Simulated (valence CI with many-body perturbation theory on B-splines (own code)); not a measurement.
Ds²⁹⁺: electric-dipole lines

Computed by valence CI with perturbative core correlation (CI+MBPT): three valence electrons over a frozen Dirac-Fock core [Xe] 4f14 5d10, radial functions for each j: 8 s, 8 p, 9 d, 9 f, 6 g, 3 h, 2 i, with the one-electron correlation potential Σ1 (screened to all orders), the two-electron term Σ2, the three-electron term Σ3, Breit, model QED; selected single and double excitations, second order for the rest, scaled by the run's own slope (own B-spline code, finite nucleus).

The last digits are not significant, and no measured levels were compared; by estimate large intervals hold to a few tenths of a per cent, small ones and those within an open d or f shell to about a per cent. Core correlation moves these levels by up to 11000 cm⁻¹, and in measured spectra 5 to 20 % of such shifts remained as error; rates that hang on mixing are uncertain with them. The start configuration was taken from a lighter ion of the sequence.

Lines 1 to 50 of 194 in falling wavelength, among levels below 226890 cm⁻¹, chosen from the strongest by gf and those to the six lowest levels. Wavelengths and rates use the calculated energies. Electric multipoles are in the length gauge, E1 and E2 with the static RPA response of the core. Weak lines are less certain than strong ones. Lines between different terms over intervals too small for the method are left out, as are lines whose strength nearly cancels. The highest levels of a list are the least certain.

Levels are named by their leading jj configuration (3d3/2^4 stands for four electrons in 3d with j = 3/2), which in mixed levels can hold well under half, so a name can repeat and another be missing. Letters in brackets count levels of one name in rising energy.

```csv
λ vac (nm),Upper,Lower,A (s⁻¹),log gf,Branch %
1879,(5f5/2^2 5f7/2) J=7/2 [a],(5f5/2^2 6s) J=7/2,2.09e-01,-7.05,0.0
1818,(5f5/2^2 6s) J=7/2,(5f5/2^2 5f7/2) J=9/2 [a],1.19e+00,-6.33,0.0
1557,(5f7/2^2 6s) J=11/2,(5f7/2^3) J=11/2,1.51e+01,-5.18,0.0
1554,(5f5/2 5f7/2^2) J=11/2 [b],(5f5/2 5f7/2 6s) J=9/2 [b],1.16e+01,-5.30,0.2
895.2,(5f5/2 5f7/2^2) J=9/2 [c],(5f5/2 5f7/2 6s) J=11/2 [b],3.28e+01,-5.40,0.3
769.5,(5f5/2 5f7/2 6s) J=11/2 [b],(5f5/2 5f7/2^2) J=13/2 [b],2.42e+02,-4.59,0.2
686.7,(5f7/2^2 6s) J=7/2,(5f7/2^3) J=9/2,7.65e+01,-5.36,0.0
680.8,(5f5/2^2 6s) J=9/2,(5f5/2^2 5f7/2) J=9/2 [a],1.27e+01,-6.05,0.1
676.7,(5f5/2 5f7/2 6s) J=5/2 [a],(5f5/2 5f7/2^2) J=7/2 [a],1.85e+02,-5.12,0.1
642.1,(5f7/2^2 6s) J=13/2,(5f7/2^3) J=15/2,7.39e+01,-5.19,0.0
640.6,(5f5/2^2 5f7/2) J=7/2 [b],(5f5/2^2 6s) J=7/2,4.16e-01,-7.69,0.0
603.8,(5f5/2 5f7/2 6s) J=11/2 [b],(5f5/2 5f7/2^2) J=11/2 [b],1.02e+02,-5.17,0.1
598.7,(5f5/2 5f7/2^2) J=11/2 [b],(5f5/2 5f7/2 6s) J=9/2 [a],1.40e+02,-5.04,2.2
570.0,(5f5/2 5f7/2 6s) J=3/2 [b],(5f5/2 5f7/2^2) J=5/2 [b],3.89e+02,-5.12,0.0
511.2,(5f5/2 5f7/2^2) J=1/2,(5f5/2^2 6s) J=1/2,1.28e+03,-5.00,22.8
502.3,(5f5/2^2 6s) J=5/2,(5f5/2^2 5f7/2) J=5/2 [a],3.90e+02,-5.05,0.4
480.1,(5f5/2 5f7/2^2) J=5/2 [b],(5f5/2 5f7/2 6s) J=7/2 [a],2.02e+02,-5.38,0.4
418.8,(5f7/2^2 6s) J=9/2,(5f5/2 5f7/2^2) J=9/2 [c],9.75e+02,-4.59,0.7
416.0,(5f5/2^2 5f7/2) J=5/2 [b],(5f5/2^2 6s) J=7/2,3.96e+01,-6.21,1.3
409.3,(5f5/2^2 5f7/2) J=9/2 [b],(5f5/2^2 6s) J=9/2,2.00e+02,-5.30,33.1
400.9,(5f5/2 5f7/2 6s) J=3/2 [b],(5f5/2 5f7/2^2) J=1/2,7.32e+02,-5.15,0.1
397.8,(5f5/2 5f7/2^2) J=7/2 [b],(5f5/2 5f7/2 6s) J=7/2 [b],4.26e+02,-5.09,3.3
374.1,(5f5/2 5f7/2 6s) J=1/2,(5f5/2 5f7/2^2) J=3/2 [b],2.56e+03,-4.97,0.3
356.5,(5f7/2^3) J=15/2,(5f5/2 5f7/2 6s) J=13/2,1.50e+02,-5.34,1.8
355.5,(5f7/2^2 6s) J=9/2,(5f5/2 5f7/2^2) J=7/2 [b],1.32e+03,-4.60,0.9
348.1,(5f5/2 5f7/2 6s) J=11/2 [a],(5f5/2^2 5f7/2) J=9/2 [b],9.29e+02,-4.69,4.8
346.2,(5f5/2 5f7/2^2) J=7/2 [b],(5f5/2 5f7/2 6s) J=5/2 [a],7.77e+02,-4.95,6.0
343.6,(5f5/2^2 6s) J=9/2,(5f5/2^2 5f7/2) J=11/2 [a],1.85e+01,-6.48,0.1
340.2,(5f5/2 5f7/2^2) J=9/2 [c],(5f5/2 5f7/2 6s) J=7/2 [b],9.15e+02,-4.80,8.0
334.3,(5f5/2 5f7/2^2) J=7/2 [b],(5f5/2 5f7/2 6s) J=9/2 [b],8.04e+02,-4.97,6.2
320.2,(5f5/2 5f7/2 6s) J=3/2 [b],(5f5/2 5f7/2^2) J=5/2 [a],1.39e+03,-5.07,0.2
319.4,(5f7/2^3) J=9/2,(5f5/2 5f7/2 6s) J=11/2 [b],6.05e+02,-5.03,2.3
315.8,(5f5/2 5f7/2 6s) J=9/2 [a],(5f5/2^2 5f7/2) J=9/2 [b],3.31e+02,-5.31,1.4
311.7,(5f5/2^2 6s) J=7/2,(5f5/2^3) J=5/2,8.32e+00,-7.01,0.2
310.7,(5f7/2^3) J=3/2,(5f5/2 5f7/2 6s) J=3/2 [b],1.40e+03,-5.09,9.0
303.4,(5f5/2 5f7/2 6s) J=5/2 [b],(5f5/2 5f7/2^2) J=7/2 [a],5.49e+02,-5.34,0.3
297.4,(5f5/2^2 5f7/2) J=9/2 [b],(5f5/2^2 6s) J=7/2,1.01e+02,-5.87,16.7
293.2,(5f5/2 5f7/2 6s) J=7/2 [a],(5f5/2^2 5f7/2) J=9/2 [b],4.52e+02,-5.33,0.6
291.2,(5f5/2 5f7/2 6s) J=1/2,(5f5/2 5f7/2^2) J=1/2,2.80e+03,-5.15,0.4
288.1,(5f7/2^2 6s) J=7/2,(5f5/2 5f7/2^2) J=9/2 [c],1.31e+04,-3.88,3.4
275.7,(5f5/2 5f7/2 6s) J=11/2 [a],(5f5/2^2 5f7/2) J=11/2 [b],1.43e+03,-4.71,7.4
267.1,(5f5/2 5f7/2^2) J=7/2 [c],(5f5/2 5f7/2 6s) J=7/2 [b],4.54e+02,-5.41,0.2
261.1,(5f7/2^3) J=5/2,(5f5/2 5f7/2 6s) J=3/2 [b],1.06e+03,-5.19,1.7
259.9,(5f7/2^2 6s) J=7/2,(5f5/2 6s^2) J=5/2,1.30e+03,-4.98,0.3
257.0,(5f5/2 5f7/2^2) J=7/2 [a],(5f5/2^2 6s) J=5/2,6.48e+02,-5.29,7.0
255.0,(5f5/2 5f7/2 6s) J=9/2 [a],(5f5/2^2 5f7/2) J=11/2 [b],5.31e+03,-4.29,22.3
253.9,(5f7/2^3) J=11/2,(5f5/2 5f7/2 6s) J=11/2 [b],1.37e+03,-4.80,6.1
252.4,(5f5/2 5f7/2 6s) J=3/2 [b],(5f5/2 5f7/2^2) J=3/2 [a],3.83e+03,-4.84,0.5
242.8,(5f5/2 5f7/2^2) J=7/2 [c],(5f5/2 5f7/2 6s) J=5/2 [a],7.91e+02,-5.25,0.3
238.4,(5f5/2 5f7/2 6s) J=9/2 [b],(5f5/2^2 5f7/2) J=9/2 [b],2.26e+03,-4.71,1.1
```

Task: How does gf follow from A for the line at 275.7 nm?

Result: gf = 1.4992 × (2J+1)_upper × A / σ², with σ = 36273 cm⁻¹ and 2J+1 = 12: gf = 1.95e-05.

The calculation behind this took 3.1 min on one thread of Intel Xeon at 2.3 GHz. The host was shared with other jobs, which can slow a run.
